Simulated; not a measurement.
One start relaxed at several levels (unnamed code in def2-TZVP with def2 ECPs; the program runs unrestricted): ZrI3, multiplicity 2.

```xyz
4

Zr     0.0287     0.0084     0.0762
I     -2.2010    -1.6549    -0.3345
I     -0.0547     2.5048    -1.1887
I      2.2270    -0.8582     1.4469
```
Charge 0, spin multiplicity 2.

Bonds are judged by distance (1.2 times the sum of covalent radii, 1.32 for bridging hydrogen, 1.5 where pieces are held stiffly; atoms across a flat four-ring of two O, N, S or halogen bridges, and doubly bridged s-block atoms, are not joined).

The multiplicity alone is fixed; the levels may sit in different spatial states.

| level | first stationary point | lowering from it (kcal/mol) | final structure | point group | I–Zr bonds (Å) | lowest mode (cm⁻¹) | rough cost (core-s, shared machine) |
|---|---|---|---|---|---|---|---|
| r2SCAN | minimum | 0.0 | same bonds, trigonal planar | D3h | 2.692 | 39 | 500 |
| B3LYP (VWN5) | minimum | 0.0 | same bonds, trigonal planar | D3h | 2.712 | 41 | 500 |
| PBE0 | minimum | 0.0 | same bonds, trigonal planar | D3h | 2.687 | 40 | 600 |

Spin–orbit coupling is left out, which matters for heavy atoms.
r2SCAN, B3LYP (VWN5): No other multiplicity that converged ends lower.
r2SCAN, PBE0: At the end point <S²> = 0.76.
B3LYP (VWN5): At the end point <S²> = 0.75.
